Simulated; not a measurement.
A set of 12 reactions (isomerisation), with CCSD(T)/CBS values in kJ/mol:

```tsv
reaction	ΔE
`C[Si]1([SiH3])BO1` → `B1C[SiH2][SiH2]O1`	-163.7
`FCOBO[SiH3]` → `OCB(F)O[SiH3]`	-69.2
`COC#C[SiH3]` → `C#COC[SiH3]`	67.6
`N=C(N)[SiH3]` → `C=N[SiH2]N`	-114.0
`COC#C[SiH3]` → `C[SiH]1C=CO1`	-245.6
`CC/C=C/CC` → `C/C=C(/C)CC`	-6.7
`NCO[SiH](O)F` → `NC(O)(O)[SiH2]F`	292.8
`O[Si]1([SiH3])CC1` → `C=C[SiH2]O[SiH3]`	-143.1
`CCC(C)(C)CC` → `CCCCCCC`	10.4
`F[SiH]1BCO1` → `FC1([SiH3])BO1`	198.7
`C=C(O)C(=C)F` → `C#CCOCF`	110.1
`COC(=N)[SiH2]F` → `C=C[Si](N)(O)F`	-308.5
```

Computed with an electronic-structure code on PBE0-D4/def2-TZVP structures; ΔE is electronic, products minus reactants. CCSD(T)/CBS adds triple-zeta CCSD(T) − MP2 to the extrapolated MP2 energy (def2 sets, frozen cores). Double bonds are as drawn, so ΔE can hold a change between cis and trans. Functionals use def2-TZVPP. B3LYP here is the variant with VWN-RPA as its local correlation; programs differ in this. One conformer a species, not always the lowest.

Problem. Give the mean, mean absolute and largest difference (level minus CCSD(T)/CBS, kJ/mol) for: PBE0-D4, B3LYP-D4, B2PLYP, PBE, PBE0, B3LYP, HF/def2-TZVPP, SCS-MP2/def2-TZVPP, CCSD/def2-TZVPP, CCSD(T)/def2-TZVPP, HF/def2-QZVPP, MP2/def2-QZVPP, SCS-MP2/def2-QZVPP, MP2/CBS(def2). (Estimate.)

Solution. The calculation gave: 
| level | mean | mean absolute | largest |
| --- | --- | --- | --- |
| PBE0-D4 | 5.1 | 12.5 | 37.4 |
| B3LYP-D4 | 3.1 | 8.5 | 21.1 |
| B2PLYP | 2.6 | 7.0 | 15.8 |
| PBE | 8.7 | 21.0 | 46.1 |
| PBE0 | 5.7 | 13.5 | 37.9 |
| B3LYP | 4.4 | 11.5 | 25.4 |
| HF/def2-TZVPP | -1.5 | 20.8 | -56.1 |
| SCS-MP2/def2-TZVPP | 0.5 | 6.3 | 14.0 |
| CCSD/def2-TZVPP | 0.2 | 3.4 | 7.6 |
| CCSD(T)/def2-TZVPP | 1.3 | 3.0 | 9.6 |
| HF/def2-QZVPP | -1.7 | 21.5 | -59.0 |
| MP2/def2-QZVPP | -0.2 | 4.5 | 8.3 |
| SCS-MP2/def2-QZVPP | -0.3 | 5.6 | -12.8 |
| MP2/CBS(def2) | -0.7 | 5.3 | -10.6 |

The largest T1 diagnostic in the set is 0.016, for `FC1([SiH3])BO1` (customary mark 0.02).

CCSD(T)/CBS is a level of theory with its own doubt, and the functionals carry their triple-zeta basis error, so these figures describe this set and don't rank the functionals.

Wall-clock times of runs on species here (9 to 23 atoms): PBE0-D4/def2-TZVPP single point (23 runs), 1.7 to 8.5 s each on 2 to 4 threads, plus one NVIDIA H100 GPU for 4 of the runs; MP2/def2-QZVPP single point (23 runs), 8 to 59 s each on 2 to 4 threads, plus one NVIDIA H100 GPU for 4 of the runs; PBE0-D4/def2-TZVP relaxation (23 runs), 17 s to 3.3 min each on 2 to 4 threads, plus one NVIDIA H100 GPU for 4 of the runs; CCSD(T)/def2-TZVPP single point (23 runs), 16 s to 7.5 min each on 2 to 4 threads, plus one NVIDIA H100 GPU for 4 of the runs. They ran on various AMD EPYC, Arm Neoverse and Intel Xeon processors (where recorded). Some hosts and some GPUs were shared with other jobs. The program was a development build.
